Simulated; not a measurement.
Reactions of `[OH][Ga]([Br])[O][SiH3]`.

Program: an electronic-structure code. Geometries: PBE0-D4/def2-TZVP. ΔE: electronic, gas phase. CCSD(T)/CBS adds triple-zeta CCSD(T) − MP2 to the extrapolated MP2 energy (def2 sets, frozen cores). This one scheme is used for every species. DFT in def2-TZVPP. For Br, Ga, Mg, Se outer-core shells are correlated without core-valence functions, which leaves a few kJ/mol of doubt a bond. Scalar relativity is left out up to krypton. Each species was taken in one conformer, which may not be the lowest.

```tsv
reaction	CCSD(T)/CBS(def2) (kJ/mol)
`[OH][Ga]([Br])[O][SiH3]` + HBr → `[OH][Ga]([Br])[Br]` + `O[SiH3]`	-52
`[OH][Ga]([Br])[O][SiH3]` + `[OH][Mg][N]([SiH3])[SiH3]` → `[OH][Ga]([OH])[Br]` + `[SiH3][O][Mg][N]([SiH3])[SiH3]`	?
`[OH][Ga]([Br])[O][SiH3]` + `N=CF` → `F/C=N/[SiH3]` + `[OH][Ga]([OH])[Br]`	52
`[OH][Ga]([Br])[O][SiH3]` + `[AlH2][NH][SiH3]` → `[AlH2][N]([SiH3])[SiH3]` + `[OH][Ga]([OH])[Br]`	?
`[OH][Ga]([Br])[O][SiH3]` + `CC(C)Cl` → `[OH][Ga]([Cl])[Br]` + `CC(C)O[SiH3]`	-17
`[OH][Ga]([Br])[O][SiH3]` + `CC(C)[O][GaH][Cl]` → `CC(C)[O][Ga]([Br])[O][SiH3]` + `[OH][GaH][Cl]`	-5
`[OH][Ga]([Br])[O][SiH3]` + `C[O][Mg][NH2]` → `[NH2][Mg][O][SiH3]` + `C[O][Ga]([OH])[Br]`	-25
`[OH][Ga]([Br])[O][SiH3]` + CH₃OH → `C[O][Ga]([Br])[O][SiH3]` + H₂O	0
`[OH][Ga]([Br])[O][SiH3]` + `OCS` → `[SiH3]OCS` + `[OH][Ga]([OH])[Br]`	11
`[OH][Ga]([Br])[O][SiH3]` + `CC(=N)[SeH]` → `N=C([SiH3])[SeH]` + `C[O][Ga]([OH])[Br]`	?
```

(1) Fill in the missing values. (Estimate.)

Largest T1 diagnostic: 0.014, for `F/C=N/[SiH3]`.

## Answers

(1) Computed: `[OH][Ga]([Br])[O][SiH3]` + `[OH][Mg][N]([SiH3])[SiH3]` → `[OH][Ga]([OH])[Br]` + `[SiH3][O][Mg][N]([SiH3])[SiH3]`: -25.9 kJ/mol; `[OH][Ga]([Br])[O][SiH3]` + `[AlH2][NH][SiH3]` → `[AlH2][N]([SiH3])[SiH3]` + `[OH][Ga]([OH])[Br]`: +45.0 kJ/mol; `[OH][Ga]([Br])[O][SiH3]` + `CC(=N)[SeH]` → `N=C([SiH3])[SeH]` + `C[O][Ga]([OH])[Br]`: +191.3 kJ/mol.

Wall times of runs on species here (2 to 18 atoms): PBE0-D4/def2-TZVPP single point (27 runs), 0.2 to 11 s each on 2 to 4 threads, plus one NVIDIA H100 GPU for 4 of the runs; PBE0-D4/def2-TZVP vibrational analysis (23 runs), 0.8 s to 9.2 min each on 2 to 4 threads, plus one NVIDIA H100 GPU for 3 of the runs. They ran on various AMD EPYC, Arm Neoverse and Intel Xeon processors (where recorded). Some hosts and some GPUs were shared with other jobs. The program was a development build.
